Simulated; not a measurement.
Basis sets compared for fac-FeCl3(THF)3 (C12H24Cl3FeO3). Charge 0, multiplicity 6. Geometry PBE-D4/def2-SVP. The program on 2 threads of AMD EPYC 7R13 on a shared host and a share (18 GiB) of an NVIDIA H100 80GB HBM3; times are rough, and most runs start from earlier orbitals.

```csv
atom,x (Å),y (Å),z (Å)
Fe1,1.552,-0.482,0.247
Cl2,2.791,0.845,1.610
O3,-0.240,-1.490,-0.791
C4,-1.375,-1.924,0.001
C5,-1.981,-3.092,-0.770
C6,-0.725,-3.742,-1.363
C7,0.099,-2.524,-1.764
H8,-2.051,-1.058,0.140
H9,-1.001,-2.254,0.994
H10,-2.563,-3.768,-0.114
H11,-2.655,-2.730,-1.576
H12,-0.183,-4.313,-0.582
H13,-0.930,-4.417,-2.217
H14,1.193,-2.680,-1.733
H15,-0.178,-2.143,-2.774
Cl16,1.807,-2.531,1.188
O17,0.653,1.322,-0.863
C18,-0.096,1.109,-2.087
C19,0.059,2.402,-2.881
C20,1.492,2.806,-2.515
C21,1.546,2.465,-1.031
H22,-1.138,0.853,-1.814
H23,0.357,0.252,-2.628
H24,-0.095,2.245,-3.967
H25,-0.667,3.170,-2.539
H26,2.221,2.177,-3.066
H27,1.722,3.871,-2.715
H28,2.549,2.174,-0.665
H29,1.161,3.292,-0.394
Cl30,2.848,-0.628,-1.610
O31,-0.139,0.084,1.698
C32,-0.611,1.454,1.752
C33,-1.163,1.631,3.162
C34,-0.192,0.765,3.973
C35,0.000,-0.437,3.055
H36,-1.352,1.595,0.941
H37,0.253,2.129,1.574
H38,-1.177,2.694,3.474
H39,-2.199,1.238,3.236
H40,0.776,1.291,4.101
H41,-0.573,0.479,4.972
H42,0.992,-0.920,3.139
H43,-0.787,-1.210,3.203
```

Single mean-field runs in def2-SVP, def2-TZVP are fitted with def2-universal-jkfit.

Binding counts from free atoms (Fe quintet, Cl doublet, O triplet, C triplet, H doublet) in the same basis, without a counterpoise term.

| level | functions | energy (Eh) | HOMO (eV) | LUMO (eV) | binding per atom (eV) | wall time |
| --- | --- | --- | --- | --- | --- | --- |
| PBE-D4/def2-SVP | 415 | -3339.1321 | -5.47 | -4.16 | 4.30 | 7.5 s |
| PBE0-D4/def2-SVP | 415 | -3339.3390 | -7.18 | -3.05 | 4.21 | 7.5 s |

(1) Estimate the rows for PBE-D4/def2-TZVP, PBE0-D4/def2-TZVP (with forces).

Results:

(1) 
```json
{"level": "PBE-D4/def2-TZVP", "functions": "765", "energy (Eh)": "-3340.5355", "HOMO (eV)": "-5.62", "LUMO (eV)": "-4.35", "binding per atom (eV)": "4.22", "wall time": "12 s"}
{"level": "PBE0-D4/def2-TZVP (with forces)", "functions": "765", "energy (Eh)": "-3340.7219", "HOMO (eV)": "-7.33", "LUMO (eV)": "-3.13", "binding per atom (eV)": "4.14", "wall time": "16 s"}
```
